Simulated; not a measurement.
The numbers below are computed, except where a source is named.
All-electron atom: the californium ion Cf75+ in [Ar] 3d5 (the NIST ground configuration).

Level of theory: non-relativistic Kohn-Sham, LB94 model potential, spin-polarised, spherical densities, point nucleus; open shells are filled with parallel spins first (spin-orbit coupling, left out, can overturn this in heavy ions); relativity is left out, which matters for an element this heavy (a radial shooting solver on a logarithmic mesh with Libxc functionals).

Energy parts (Ry):
part                   energy
kinetic            47260.9173
electron-nucleus  -99315.4145
Hartree             5329.9638
(The LB94 potential has no energy functional, so no total or exchange-correlation energy is given.)

Orbitals (lengths in bohr, moments of r in powers of bohr; <r^-3> diverges for s and p1/2; r(90%) holds 90 % of the orbital's charge):
orbital,occ.,eigenvalue (Ry),r(90%),<r^-3>,<1/r>,<r>
1s down,1,-8868.776,0.0274,-,97.49,0.01541
1s up,1,-8868.669,0.0274,-,97.49,0.01541
2s up,1,-1903.863,0.0977,-,23.32,0.06397
2s down,1,-1903.362,0.0976,-,23.34,0.06391
2p up,3,-1862.632,0.0867,34750,23.35,0.05388
2p down,3,-1862.530,0.0865,34790,23.36,0.05383
3s up,1,-759.7395,0.220,-,9.672,0.1524
3s down,1,-756.9713,0.221,-,9.645,0.1527
3p up,3,-741.6472,0.212,8829,9.643,0.1435
3p down,3,-738.6530,0.212,8786,9.622,0.1438
3d up,5,-710.7780,0.187,1630,9.565,0.1231
3d down,0,-707.8230,0.187,1635,9.571,0.1231
4s up,0,-407.2658,0.395,-,5.228,0.2816
4s down,0,-406.2775,0.396,-,5.218,0.2821
4p up,0,-399.2286,0.389,3431,5.200,0.2746
4p down,0,-398.2167,0.390,3423,5.192,0.2750

The highest occupied level is 3d up at -9670.6 eV. The spin density at the nucleus is -1.08 e/bohr^3 (1s 6.28, 2s -63.72, 3s 56.36). The electron density at the nucleus is 6.78e+05 e/bohr^3. The density falls to 0.001 e/bohr^3 at r = 0.47 bohr. For comparison, the ionisation energy in NIST's Atomic Spectra Database is 9660 eV (theoretical). In exact Kohn-Sham theory the highest level is minus the ionisation energy, but local and semilocal functionals leave it too shallow, through self-interaction and a potential that decays too fast; potentials with the right tail come closer. Summed over all electrons, <r^2> = 0.3139 bohr^2, which gives a Langevin (diamagnetic) susceptibility term of -0.249 x 10^-6 cm^3/mol.

Time and hardware: the run behind this took 0.15 s of wall time on one thread (processor not recorded).
